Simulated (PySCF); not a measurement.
## Working out the excitation energy of Rn

Rn [Rn] (1S) → Rn [Xe] 4f14 5d10 6s2 6p5 6d1 (high-spin determinant). Computed with PySCF 2.14 in aug-cc-pVTZ-PP with ECP60MDF (6s5p4d2f, 55 functions), with a scalar-relativistic core potential. Frozen: 5s2 5p6 5d10. Energies in hartree (1 hartree = 27.21139 eV):

```csv
part,Rn (lower),Rn (upper)
UHF,-287.542781,-287.186717
CCSD correlation,-0.143048,-0.129898
(T),-0.004669,-0.004055
```

Question: What does Hartree-Fock give?

Answer: (-287.186717) − (-287.542781) = 0.356064 hartree = 9.689 eV.

Question: What do CCSD and CCSD(T) give?

Answer: The CCSD correlation energies differ by 0.013150 hartree = 0.358 eV and the triples by 0.000614 hartree = 0.017 eV, so CCSD gives 10.047 eV and CCSD(T) 10.064 eV.

One determinant can mix LS terms or lose the atom's symmetry, so its energy needn't be that of a pure term.
